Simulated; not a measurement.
These are the eigenvalues of the occupied orbitals of an atom or ion with whole-number occupations (eV). All-electron calculation, Dirac Kohn-Sham, PBE, spin-unpolarised, spherical densities, finite nucleus; Fermi nuclear charge, rms radius of each element as measured or else 0.836 A^(1/3) + 0.57 fm. Program: a radial shooting solver on a logarithmic mesh with Libxc functionals.

| orbital | eigenvalue |
|---|---|
| 1s1/2 | -177781.2 |
| 2s1/2 | -35635.89 |
| 2p1/2 | -34682.15 |
| 2p3/2 | -25386.23 |
| 3s1/2 | -9466.428 |
| 3p1/2 | -9001.903 |
| 3p3/2 | -6768.929 |
| 3d3/2 | -6038.173 |
| 3d5/2 | -5643.386 |
| 4s1/2 | -2654.481 |
| 4p1/2 | -2429.072 |
| 4p3/2 | -1800.192 |
| 4d3/2 | -1447.893 |
| 4d5/2 | -1343.354 |
| 4f5/2 | -880.1875 |
| 4f7/2 | -849.7984 |
| 5s1/2 | -663.3965 |
| 5p1/2 | -564.3883 |
| 5p3/2 | -388.8011 |
| 5d3/2 | -244.2723 |
| 5d5/2 | -219.0293 |
| 6s1/2 | -110.5330 |
| 6p1/2 | -76.6881 |
| 5f5/2 | -51.4829 |
| 5f7/2 | -46.5722 |
| 6p3/2 | -43.3324 |
| 7s1/2 | -7.9911 |
| 6d3/2 | -7.0461 |
| 6d5/2 | -4.8729 |

Which element is it, and in what charge state? The configuration may be excited. Open shells, if any, fill j = l - 1/2 first.

Answer. Z = 109, meitnerium, charge 0: Mt in [Rn] 5f14 6d7 7s2. The list shows which subshells hold electrons but not how many an open one holds; the 1s level, -6533.3 hartree, gives Z - s = 114.3 by -(Z - s)^2/2, which with screening and relativity narrows Z to a few neighbours, and the depths of the outer levels then fix element, charge and occupations together.

Run time: the calculation behind this needed 0.38 s of wall time on one thread (processor not recorded).
